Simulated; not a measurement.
Reactions of CH5AlOSe (`[CH3][Al]([OH])[SeH]`).

Gas-phase electronic energies from the program, PBE0-D4/def2-TZVP geometries. CBS: MP2 limit from def2 TZ/QZ plus the TZ coupled-cluster correction, frozen cores. This one scheme is used for every species. Double bonds are as drawn, so ΔE can hold a change between cis and trans. DFT in def2-TZVPP. For Ga, Ge, Se outer-core shells are correlated without core-valence functions, which leaves a few kJ/mol of doubt a bond. Scalar relativity is left out up to krypton. One conformer a species, not always the lowest.

```json
{"reaction": "`[CH3][Al]([OH])[SeH]` + `C/N=C/O` → `[OH][Al]([OH])[SeH]` + `C/C=N/C`", "CCSD(T)/CBS(def2) (kcal/mol)": "-28.9"}
{"reaction": "`[CH3][Al]([OH])[SeH]` + fluoromethane → `[CH3][Al]([OH])[CH2]F` + H₂Se", "CCSD(T)/CBS(def2) (kcal/mol)": "?"}
{"reaction": "`[CH3][Al]([OH])[SeH]` + SiH₄ → `[SiH3][SeH]` + `[CH3][AlH][OH]`", "CCSD(T)/CBS(def2) (kcal/mol)": "16.5"}
{"reaction": "`[CH3][Al]([OH])[SeH]` + NH₃ → `[CH3][Al]([NH2])[OH]` + H₂Se", "CCSD(T)/CBS(def2) (kcal/mol)": "8.5"}
{"reaction": "`[CH3][Al]([OH])[SeH]` + `C[CH2][Ga]([F])[F]` → `C[CH2][Al]([CH3])[OH]` + `[F][Ga]([F])[SeH]`", "CCSD(T)/CBS(def2) (kcal/mol)": "?"}
{"reaction": "`[CH3][Al]([OH])[SeH]` + `O=[CH][GeH3]` → `O=[CH][GeH2][SeH]` + `[CH3][AlH][OH]`", "CCSD(T)/CBS(def2) (kcal/mol)": "15.6"}
{"reaction": "`[CH3][Al]([OH])[SeH]` + `[F][GaH][F]` → `[F][Ga]([F])[SeH]` + `[CH3][AlH][OH]`", "CCSD(T)/CBS(def2) (kcal/mol)": "?"}
{"reaction": "`[CH3][Al]([OH])[SeH]` + `CO[SiH3]` → `CO[SiH2][SeH]` + `[CH3][AlH][OH]`", "CCSD(T)/CBS(def2) (kcal/mol)": "14.4"}
{"reaction": "`[CH3][Al]([OH])[SeH]` + `O[SiH2]CC[SiH3]` → `[SiH3]CC[SeH]` + `[CH3][Al]([OH])[SiH2]O`", "CCSD(T)/CBS(def2) (kcal/mol)": "42.2"}
{"reaction": "`[CH3][Al]([OH])[SeH]` + `F[SiH](F)F` → `F[Si](F)(F)[SeH]` + `[CH3][AlH][OH]`", "CCSD(T)/CBS(def2) (kcal/mol)": "18.1"}
```

(1) Fill in the missing values. (Estimate.)

Largest T1 diagnostic: 0.015, for `[F][GaH][F]`.

## Answers

(1) The calculation gave: `[CH3][Al]([OH])[SeH]` + fluoromethane → `[CH3][Al]([OH])[CH2]F` + H₂Se: +35.9 kcal/mol; `[CH3][Al]([OH])[SeH]` + `C[CH2][Ga]([F])[F]` → `C[CH2][Al]([CH3])[OH]` + `[F][Ga]([F])[SeH]`: +10.4 kcal/mol; `[CH3][Al]([OH])[SeH]` + `[F][GaH][F]` → `[F][Ga]([F])[SeH]` + `[CH3][AlH][OH]`: +7.7 kcal/mol.

Wall-clock times of runs on species here (3 to 15 atoms): PBE0-D4/def2-TZVPP single point (25 runs), 0.45 to 3.5 s each on 2 to 4 threads, plus one NVIDIA H100 GPU for one of the runs; PBE0-D4/def2-TZVP relaxation (25 runs), 2 s to 3.4 min each on 2 to 4 threads, plus one NVIDIA H100 GPU for one of the runs; CCSD(T)/def2-TZVPP single point (25 runs), 1 s to 3.9 min each on 2 to 4 threads, plus one NVIDIA H100 GPU for 2 of the runs; PBE0-D4/def2-TZVP vibrational analysis (21 runs), 4.5 s to 2.6 min each on 2 to 4 threads, plus one NVIDIA H100 GPU for one of the runs. They ran on various AMD EPYC, Arm Neoverse and Intel Xeon processors (where recorded). Some hosts and some GPUs were shared, so the times are rough. The program was a development build.
